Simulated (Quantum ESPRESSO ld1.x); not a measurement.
Values are calculated unless marked as measured or tabulated.
Task: All-electron atom: Pa LXIII in [Ar] 3d10 4s1. Code: ld1.x of Quantum ESPRESSO 7.5. Model: Dirac Kohn-Sham, revPBE, spin-unpolarised, spherical densities, point nucleus.

Spin-orbit splittings of the eigenvalues, e(l+1/2) - e(l-1/2), with zeta = 2 splitting/(2l+1) and mean radii in bohr:

shell  occ.  splitting (eV)  zeta (eV)  <r> j=l-1/2  <r> j=l+1/2
2p        6            3649       2433      0.04647      0.05650
3p        6           878.7      585.8       0.1375       0.1542
3d       10               ?          ?       0.1326       0.1376

Estimate the 3d splitting.

Result: 182.9 eV (zeta = 73.17 eV).

Timing: the calculation behind this took 1.5 s of wall time on one thread (processor not recorded).
